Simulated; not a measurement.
Question: These are the eigenvalues of the occupied orbitals of an atom or ion with whole-number occupations (hartree). All-electron calculation, Dirac Kohn-Sham, exchange-only PBE, spin-unpolarised, spherical densities, finite nucleus; Fermi nuclear charge, rms radius of each element as measured or else 0.836 A^(1/3) + 0.57 fm. Program: a radial shooting solver on a logarithmic mesh with Libxc functionals.

1s1/2: -3744.921
2s1/2: -908.3699
2p1/2: -893.4487
2p3/2: -796.8049

Which element is it, and in what charge state? The configuration may be excited. Open shells, if any, fill j = l - 1/2 first.

Answer: Z = 84, polonium, charge +77: Po77+ in [He] 2s2 2p3. The list shows which subshells hold electrons but not how many an open one holds; the 1s level, -3744.9 hartree, gives Z - s = 86.5 by -(Z - s)^2/2, which with screening and relativity narrows Z to a few neighbours, and the depths of the outer levels then fix element, charge and occupations together.

The calculation behind this took 0.03 s (wall time) on one thread (processor not recorded).
